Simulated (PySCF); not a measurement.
1-butanol (C4H10O), SMILES CCCCO.

Coordinates come from a TPSSh-D3(BJ)/def2-SVP optimisation. The values are those of a single conformer.

Two levels are set side by side: TDDFT-PBE/def2-SVPD (PySCF) and TDDFT-PBE0/def2-SVPD (PySCF). Vertical, same geometry. The lowest singlet is HOMO→LUMO 99 % with PBE and HOMO→LUMO 94 % with the other functional; states are paired by order. Differences are taken from unrounded values.

```csv
quantity,TDDFT-PBE
lowest singlet excitation (eV),6.15
lowest triplet excitation (TDA) (eV),5.90
```

Problem. These are the TDDFT-PBE values. What does TDDFT-PBE0 give? (An estimate is asked for; the answer gives what the named calculation found.)

Solution. 
| quantity | TDDFT-PBE0 | TDDFT-PBE minus TDDFT-PBE0 |
|---|---|---|
| lowest singlet excitation (eV) | 6.91 | -0.76 |
| lowest triplet excitation (TDA) (eV) | 6.59 | -0.69 |

A lower first singlet is the usual sign of a functional without exact exchange. Differences between two approximate levels are no errors against the true value.

Rough cost on one machine, each run with all the roots and properties that it gave: TDDFT-PBE0 against TDDFT-PBE about 4 times.
